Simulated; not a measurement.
Reactions of C2H8AlB, SMILES `C[B](C)[AlH2]`.

Gas-phase electronic energies from the program, PBE0-D4/def2-TZVP geometries. CCSD(T)/CBS adds triple-zeta CCSD(T) − MP2 to the extrapolated MP2 energy (def2 sets, frozen cores). This one scheme is used for every species. Elements past krypton have def2 core potentials. For Sn outer-core shells are correlated without core-valence functions, which leaves a few kJ/mol of doubt a bond. One conformer a species, not always the lowest.

Order these by ΔE at CCSD(T)/CBS, lowest first. (Estimate.)
A. `C[B](C)[AlH2]` → `CB[CH2][AlH2]`
B. `C[B](C)[AlH2]` + H–F → `C[B](F)[AlH2]` + CH₄
C. `C[B](C)[AlH2]` + `NCNCN` → `CB(C)CN` + `NC[NH][AlH2]`
D. `C[B](C)[AlH2]` + H₂ → `CBC` + `[AlH3]`
E. `C[B](C)[AlH2]` + `C[NH][SnH2][OH]` → `C[NH][SnH2][O]C` + `C[BH][AlH2]`

C (-1.98 eV), B (-1.47 eV), A (-0.74 eV), D (-0.57 eV), E (+1.09 eV).

Largest T1 diagnostic: 0.013, for `C[NH][SnH2][OH]`.

Wall-clock times of runs on species here: PBE0-D4/def2-TZVP vibrational analysis (12 runs), 0.15 s to 3.7 min each. They ran on 2 to 4 threads of various AMD EPYC and Arm Neoverse processors (where recorded). Some shared hosts; development build.
